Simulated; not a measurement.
## Abstraction of Br: AlHBr2 + CCl2F → AlHBr + CBrCl2F

Species: AlHBr2 `[Br][AlH][Br]`, singlet; CCl2F (dichlorofluoromethyl radical) `F[C](Cl)Cl`, doublet; AlHBr `[AlH][Br]`, doublet; CBrCl2F (bromodichlorofluoromethane) `FC(Cl)(Cl)Br`, singlet. A radical takes Br: the energy is the difference in strength between the Al–Br bond broken and the C–Br bond made.

Shapes, held fixed at every level: PBE0-D4/def2-TZVP. Programs: an electronic-structure code. The zero-point and thermal change to 298 K, harmonic and unscaled (PBE0-D4/def2-TZVP), is -2.2 kJ/mol.

```csv
level,kind,ΔH(298 K) (kJ/mol),less CCSD(T)/def2-TZVPP
HF/def2-SVP,Hartree–Fock,+228.5,+52.2
B3LYP-D4/def2-TZVPP,global hybrid,+177.7,+1.4
wB97M-V/def2-TZVPP,range-separated hybrid,+178.2,+1.9
wB97X-V/def2-TZVPP,range-separated hybrid,+183.2,+6.9
B2PLYP/def2-TZVPP,double hybrid,+181.9,+5.6
CCSD/def2-SVP,coupled cluster or CI,+189.8,+13.5
CCSD/def2-TZVPP,coupled cluster or CI,+184.0,+7.7
CCSD(T)/def2-TZVPP,coupled cluster or CI,+176.3,0.0
```

The highest level, CCSD(T)/def2-TZVPP, gives ΔH(298 K) = +176.3 kJ/mol; the levels span +176.3 to +228.5. The column of differences is taken from that level and isn't an error. No measured value is set beside it here. Open shells run unrestricted unless RO is named. Relativity is left out for Br unless named. Correlated rows may include outer-core shells of Br, which these sets cover unevenly.

Cost: 28 timed runs behind this (inputs of 3 to 5 atoms) took 1.4 to 33 s of wall time each (median 4.6 s), on 2 to 4 threads (processor not recorded). For example: CCSD(T)/def2-SVP single point (4 runs), 1.4 to 2.3 s each; PBE0-D4/def2-TZVP vibrational analysis (4 runs), 25 to 33 s each. This isn't a like-for-like benchmark. The program was a development build.
